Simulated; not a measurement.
Born–Oppenheimer molecular dynamics of Cl$_{2}$FGeH (5 atoms, charge 0, multiplicity 1). It starts at the highest image of a converged band, a first-order saddle point between two minima.

All numbers below come from RKS BLYP-D4/def2-mTZVP.

```
ensemble                      : NVE (velocity Verlet)
time step                     : 0.5 fs
steps asked                   : 200
starting velocities drawn for : 300 K
seed                          : 2857
```

First frame:

```xyz
5
Properties=species:S:1:pos:R:3
Ge -0.277 0.000 0.363
H 0.979 0.000 1.435
F 1.760 0.000 0.278
Cl -0.889 1.760 -0.796
Cl -0.889 -1.760 -0.796
```

**Question.** What does the run give?

**Answer.** All steps were run.

```
steps done                                               : 200
time covered                                             : 100 fs
mean temperature over the second half                    : 2881 K
spread of the potential energy over the second half      : 34.9 meV per atom
mean potential energy of the second half above the start : -200.6 meV per atom
```

The conserved energy stayed within 2.3 meV per atom of its start (net change -0.67 meV per atom), so the integration is sound. The kinetic energy rose, since the run started high on the potential surface and went downhill. It ends in pieces (Cl2Ge + FH), so much of that is their flight and rotation, not heat. A run of 0.1 ps of so small a system gives no equilibrium averages. The orbitals stay closed-shell, which can raise the energy where a bond breaks towards radicals; this wasn't checked here.

**Question.** What happens to the structure?

**Answer.** Between its relaxed ends the band would form H2–F3 and break Ge1–H2, Ge1–F3. These pairs go: H2–F3 1.40 → 1.01 Å, Ge1–H2 1.65 → 3.44 Å, Ge1–F3 2.04 → 4.44 Å. In the last frame they stand as after the step (other bonds may differ from the relaxed reactants and products). These pairs come and go: their bonding changes 17 times, last at 76 of 100 fs, so the outcome isn't settled. It ends as Cl2Ge + FH. Pairs count as bonded within 1.25 times the sum of covalent radii (0.12 Å more for H–H). Another seed would give other details.

**Question.** How do temperature and energy run in time?

**Answer.** 
| time (fs) | T (K) | potential energy less start (eV) | conserved less start (meV/atom) |
| --- | --- | --- | --- |
| 0 | 300 | 0.000 | 0.00 |
| 3 | 275 | 0.010 | 0.02 |
| 6 | 337 | -0.014 | 0.06 |
| 9 | 745 | -0.172 | 0.10 |
| 12 | 1299 | -0.392 | -0.87 |
| 15 | 1931 | -0.639 | -1.25 |
| 18 | 1504 | -0.466 | 0.19 |
| 21 | 2471 | -0.844 | -0.39 |
| 24 | 2302 | -0.770 | 1.30 |
| 27 | 2603 | -0.893 | -0.05 |
| 30 | 2720 | -0.938 | 0.00 |
| 33 | 2683 | -0.917 | 1.33 |
| 36 | 3212 | -1.132 | -0.44 |
| 39 | 2753 | -0.950 | 0.21 |
| 42 | 3030 | -1.057 | 0.26 |
| 45 | 3499 | -1.245 | -0.85 |
| 48 | 2651 | -0.910 | 0.32 |
| 51 | 3282 | -1.160 | -0.76 |
| 54 | 3601 | -1.286 | -1.22 |
| 57 | 2474 | -0.841 | 0.39 |
| 60 | 3397 | -1.209 | -1.57 |
| 63 | 3535 | -1.262 | -1.59 |
| 66 | 2256 | -0.756 | 0.43 |
| 69 | 3326 | -1.184 | -2.01 |
| 72 | 3341 | -1.189 | -1.91 |
| 75 | 2117 | -0.702 | 0.46 |
| 78 | 3235 | -1.149 | -2.16 |
| 81 | 3242 | -1.151 | -2.12 |
| 84 | 2142 | -0.712 | 0.48 |
| 87 | 3266 | -1.161 | -2.22 |
| 90 | 3300 | -1.174 | -2.20 |
| 93 | 2230 | -0.746 | 0.49 |
| 96 | 3307 | -1.177 | -2.25 |
| 99 | 3341 | -1.190 | -2.20 |

Run time: 2.5 min on 4 threads of Arm Neoverse V2, with other jobs on the host, peak memory 0.15 GiB.
